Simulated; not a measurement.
Sg+, 105 electrons, occupied as [Hg] 5f14 6p5 6d3 7s2 6f1 (not the ground configuration). Method: non-relativistic Kohn-Sham, r2SCAN, spin-polarised, spherical densities, point nucleus; open shells are filled with parallel spins first (spin-orbit coupling, left out, can overturn this in heavy ions); meta-GGA in the generalised Kohn-Sham scheme; relativity is left out, which matters for an element this heavy; computed with a radial shooting solver on a logarithmic mesh with Libxc functionals.

Normalised radial functions P(r) = r R(r), r in bohr:

r         6p down
0.003125   0.0108
0.005257   0.0273
0.008771   0.0626
0.01475    0.1257
0.02462    0.1896
0.04108    0.1430
0.0691    -0.1270
0.1153    -0.2378
0.1939     0.2709
0.3236     0.0757
0.5443    -0.5220
0.9082     0.5587
1.515      0.9292
2.549      0.2632
4.253      0.0191
7.154      0.0002
11.94      0.0000
20.08      0.0000

6p down: eigenvalue -51.912 eV, 4 radial nodes at r = 0.0562, 0.153, 0.338, 0.732 bohr, <r> = 1.44 bohr, 90 % of the charge inside 2.05 bohr.

The calculation behind this took 0.32 s on one thread (processor not recorded).
